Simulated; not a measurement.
O2+, 6 electrons, occupied as [He] 2s2 2p2.

Method: non-relativistic Kohn-Sham, exchange-only PBE, spin-polarised, spherical densities, point nucleus; open shells are filled with parallel spins first; computed with a radial shooting solver on a logarithmic mesh with Libxc functionals.

Energy parts (Ry):
total: -146.06559
kinetic: 146.06559
electron-nucleus: -331.27223
Hartree: 53.56325
exchange: -14.42220

Orbitals (lengths in bohr, moments of r in powers of bohr; <r^-3> diverges for s and p1/2):
\begin{tabular}{lrrrrrr}
orbital & occ. & eigenvalue (Ry) & <r^-3> & <1/r> & <r^2> & <r> \\ \hline
1s up & 1 & -40.92815 & - & 7.618 & 0.05399 & 0.1999 \\
1s down & 1 & -40.78757 & - & 7.636 & 0.05360 & 0.1993 \\
2s up & 1 & -4.34979 & - & 1.424 & 1.243 & 1.022 \\
2s down & 1 & -3.95433 & - & 1.381 & 1.323 & 1.052 \\
2p up & 2 & -3.25799 & 7.373 & 1.323 & 1.221 & 0.9892 \\
2p down & 0 & -2.85761 & 6.917 & 1.278 & 1.355 & 1.037 \\
\end{tabular}

The highest occupied level is 2p up at -44.327 eV. The electron density at the nucleus is 317 e/bohr^3.

Time and hardware: the calculation behind this needed 0.05 s of wall time on one thread (processor not recorded).
